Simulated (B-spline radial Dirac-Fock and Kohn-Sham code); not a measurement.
# The L2-M45M45 Auger spectrum of Lr⁹⁺

System: the Lr⁹⁺ ion, [Rn] 5f8.

Input file task.json (cfg lists n, l and occupation; rrms is the nuclear radius in fm):

```json
{"items": [{
  "Z": 103,
  "q": 9,
  "cfg": [[1, 0, 2], [2, 0, 2], [2, 1, 6], [3, 0, 2], [3, 1, 6], [3, 2, 10], [4, 0, 2], [4, 1, 6], [4, 2, 10], [4, 3, 14], [5, 0, 2], [5, 1, 6], [5, 2, 10], [5, 3, 8], [6, 0, 2], [6, 1, 6]],
  "A": 266,
  "rrms": 5.9465,
  "do": ["binding", "quiet", "double"]
}]}
```

Launch: `python xray_run.py task.json out`

Model: relaxed Dirac-Fock hole states (ΔSCF) with Breit and QED corrections and a finite nucleus. Program: a radial finite-basis atomic code. The two-hole levels come from diagonalising the Coulomb interaction among the jj configurations; intensities are independent-particle Coulomb rates. Kinetic energies are from the vacuum level. Correlation energy is missing from these numbers. Open outer shells are spectators and are not coupled to the holes.

```csv
kinetic energy (eV),J,leading jj holes (weight),leading LS term (weight),intensity (%)
18407.2,0,M4M4 (1.00),³P0 (0.56),1.6
18442.0,2,M4M4 (1.00),³F2 (0.65),18.1
18729.1,4,M4M5 (1.00),¹G4 (0.83),67.3
18730.1,1,M4M5 (1.00),³P1 (1.00),1.0
18736.8,2,M4M5 (1.00),³P2 (0.51),1.3
18751.1,3,M4M5 (1.00),³F3 (1.00),8.3
19005.2,0,M5M5 (1.00),¹S0 (0.56),0.1
19035.2,2,M5M5 (1.00),¹D2 (0.48),1.5
19047.6,4,M5M5 (1.00),³F4 (0.83),0.8
```

The strongest line, by its leading LS label ¹G4, lies at 18729.1 eV. The mean weight of the leading component is 1.00 in jj and 0.71 in LS coupling, so jj labels describe these levels better.

Values without a named source are computed, but for edge energies of neutral atoms, which are taken from tables.
